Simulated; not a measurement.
Calculation: frozen-core SC-NEVPT2@CASSCF(2e,2o)/cc-pVTZ // PBE0-D3(BJ)/def2-TZVP run with an electronic-structure code.

Input:
```yaml
crystal:
  periodic: [false, false, false]
  atoms:
    - { symbol: C, position_ang: [1.926804, -0.01658, 0.59363] }
    - { symbol: C, position_ang: [0.801278, -0.274345, 0.226467] }
    - { symbol: C, position_ang: [-0.433937, -0.707671, -0.265388] }
    - { symbol: N, position_ang: [-1.451039, 0.065291, -0.001839] }
    - { symbol: H, position_ang: [2.922879, 0.190661, 0.906264] }
    - { symbol: H, position_ang: [-2.368515, -0.193589, -0.33047] }
    - { symbol: H, position_ang: [-1.397464, 0.936237, 0.523427] }
basis:
  gaussian: { orbitals: cc-pVTZ }
correlation:
  method: sc_nevpt2
  active_space: { window: { electrons: 2, orbitals: 2 } }
```

Output:

```
WARN dft: RAYON_NUM_THREADS=2 ignored (pool sized by the plan → 2); use --threads N
Functional definition: HF
937 factors; integrals over basis functions are off by at most 1.0e-3 eV
mean field evaluation 1: about -4615.9468 eV, gradient 2.9e1 eV
mean field evaluation 2: about -4615.9535 eV, gradient 2.9e1 eV
mean field evaluation 4: about -4618.4273 eV, gradient 3.5e0 eV
mean field evaluation 8: about -4618.4777 eV, gradient 1.8e-1 eV
mean field -4618.47791323 eV, -169.7259327944 hartree, gradient 2.7e-6 eV, S^2 0.000000; 0 other end points of the search recorded, 0 dependent functions left out
reference -4618.47791323 eV, -169.7259327944 hartree; 14, 14 occupied and 148, 148 virtual orbitals, 937 factors
state -4619.10704303 eV, -169.7490528881 hartree
state -4619.10704303 eV, -169.7490528881 hartree; corrected -4636.06196683 eV, -170.3721348454 hartree
Total energy: -4636.06196683 eV, -170.3721348454 hartree
```
